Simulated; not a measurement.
C₄H₂₀N₄NiO₂³⁺, that is cis-[Ni(H2O)2(en)2]2+ with one electron fewer. Total charge 3; quartet. Geometry PBE-D4/def2-SVP, that of the charge +2 triplet; atoms count from 1.

```xyz
31

Ni    0.246    0.246   -0.210
O     0.422    1.018   -2.259
H     1.258    1.187   -2.737
H    -0.274    1.355   -2.856
O     2.043    1.455    0.151
H     2.248    2.311   -0.275
H     2.849    1.234    0.658
N    -1.378   -0.954   -0.824
C    -0.816   -2.044   -1.669
C     0.463   -2.558   -1.025
N     1.395   -1.416   -0.828
H    -1.886   -1.371   -0.027
H    -2.107   -0.451   -1.352
H    -1.539   -2.872   -1.822
H    -0.592   -1.614   -2.667
H     0.244   -3.001   -0.030
H     0.909   -3.367   -1.641
H     1.836   -1.187   -1.732
H     2.177   -1.704   -0.222
N    -0.891    1.919    0.399
C    -1.356    1.664    1.789
C    -0.235    0.993    2.568
N     0.185   -0.239    1.844
H    -0.273    2.745    0.401
H    -1.691    2.191   -0.191
H    -1.681    2.593    2.302
H    -2.245    1.001    1.740
H     0.645    1.666    2.623
H    -0.553    0.780    3.609
H    -0.483   -0.999    2.051
H     1.079   -0.578    2.231
```

Single mean-field runs in def2-TZVP are fitted with def2-universal-jkfit. At PBE0-D4/def2-TZVP a doublet of charge 3 lies 0.74 eV below the quartet at the same geometry.

(1) Estimate the Mulliken populations of the heavy atoms from the PBE0/def2-TZVP orbitals of the program.

(2) Where does the spin sit?

(3) And the Mayer bond orders between heavy atoms (over 0.3)?

## Answers

(1) 
```json
{"atom": "Ni1", "charge (e)": "0.50", "spin (α − β)": "2.02", "d electrons": "8.16"}
{"atom": "O2", "charge (e)": "-0.65", "spin (α − β)": "0.03", "d electrons": "–"}
{"atom": "O5", "charge (e)": "-0.64", "spin (α − β)": "0.05", "d electrons": "–"}
{"atom": "N8", "charge (e)": "-0.32", "spin (α − β)": "0.27", "d electrons": "–"}
{"atom": "C9", "charge (e)": "-0.23", "spin (α − β)": "0.00", "d electrons": "–"}
{"atom": "C10", "charge (e)": "-0.24", "spin (α − β)": "0.00", "d electrons": "–"}
{"atom": "N11", "charge (e)": "-0.34", "spin (α − β)": "0.19", "d electrons": "–"}
{"atom": "N20", "charge (e)": "-0.34", "spin (α − β)": "0.20", "d electrons": "–"}
{"atom": "C21", "charge (e)": "-0.24", "spin (α − β)": "0.00", "d electrons": "–"}
{"atom": "C22", "charge (e)": "-0.23", "spin (α − β)": "0.00", "d electrons": "–"}
{"atom": "N23", "charge (e)": "-0.35", "spin (α − β)": "0.20", "d electrons": "–"}
```
Mulliken values depend strongly on the basis.

(2) Summed by element: Ni 2.02, O 0.08, H 0.04, N 0.85, C 0.01, of 3 unpaired in all. Largest on single atoms: Ni1 2.02, N8 0.27, N23 0.20.

(3) Ni1–O5 0.30 (2.20 Å); Ni1–N8 0.64 (2.11 Å); Ni1–N11 0.59 (2.11 Å); Ni1–N20 0.59 (2.11 Å); Ni1–N23 0.64 (2.11 Å); N8–C9 0.91 (1.49 Å); C9–C10 0.99 (1.52 Å); C10–N11 0.91 (1.49 Å); N20–C21 0.91 (1.49 Å); C21–C22 0.98 (1.52 Å); C22–N23 0.92 (1.49 Å).
